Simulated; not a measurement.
Reactions of BH5O2SiTe, SMILES `OB(O)[Te][SiH3]`.

Gas-phase electronic energies from the program, PBE0-D4/def2-TZVP geometries. CCSD(T)/CBS is the MP2 limit (def2-TZVPP, def2-QZVPP) plus CCSD(T) − MP2 in def2-TZVPP, frozen cores. This one scheme is used for every species. Functionals use def2-TZVPP. Elements past krypton have def2 core potentials. For Te outer-core shells are correlated without core-valence functions, which leaves a few kJ/mol of doubt a bond. Each species was taken in one conformer, which may not be the lowest.

```tsv
reaction	CCSD(T)/CBS(def2) (kJ/mol)
`OB(O)[Te][SiH3]` + `C[SiH](N)S` → `C[SiH2][Te]B(O)O` + `N[SiH2]S`	3
`OB(O)[Te][SiH3]` + `CC` → `CC[Te][SiH3]` + `OBO`	71
`OB(O)[Te][SiH3]` + `O=C[SiH2][SiH3]` → `O=C[SiH2][SiH2][SiH3]` + `OB(O)[TeH]`	?
`OB(O)[Te][SiH3]` + `C[SiH3]` → `C[SiH2][Te]B(O)O` + SiH₄	-7
`OB(O)[Te][SiH3]` + `[CH3][Al]([CH3])[OH]` → `[CH3][Al]([CH3])[O]B(O)O` + `[SiH3][TeH]`	?
`OB(O)[Te][SiH3]` + `O=CCO` → `OCB(O)O` + `O=C[Te][SiH3]`	36
`OB(O)[Te][SiH3]` + H₂ → `[SiH3][TeH]` + `OBO`	20
`OB(O)[Te][SiH3]` + `C=C(S)Cl` → `C=C(Cl)S[SiH3]` + `OB(O)[TeH]`	12
`OB(O)[Te][SiH3]` → `OB(O)[TeH]` + `[SiH2]`	?
`OB(O)[Te][SiH3]` + `OB(O)O` → `OB(O)OB(O)O` + `[SiH3][TeH]`	-72
```

**Question.** Fill in the missing values. (Best estimate.)

**Answer.** The calculation gave: `OB(O)[Te][SiH3]` + `O=C[SiH2][SiH3]` → `O=C[SiH2][SiH2][SiH3]` + `OB(O)[TeH]`: +55.7 kJ/mol; `OB(O)[Te][SiH3]` + `[CH3][Al]([CH3])[OH]` → `[CH3][Al]([CH3])[O]B(O)O` + `[SiH3][TeH]`: -89.1 kJ/mol; `OB(O)[Te][SiH3]` → `OB(O)[TeH]` + `[SiH2]`: +303.9 kJ/mol.

Largest T1 diagnostic: 0.016, for `O=C[Te][SiH3]`.

Wall times of runs on species here (2 to 15 atoms): PBE0-D4/def2-TZVPP single point (24 runs), 0.05 to 6.5 s each on 2 to 4 threads, plus one NVIDIA H100 GPU for 2 of the runs; PBE0-D4/def2-TZVP vibrational analysis (15 runs), 0.15 s to 5.2 min each on 2 to 4 threads. They ran on various AMD EPYC, Arm Neoverse and Intel Xeon processors (where recorded). Some hosts and some GPUs were shared, and the program was a development build.
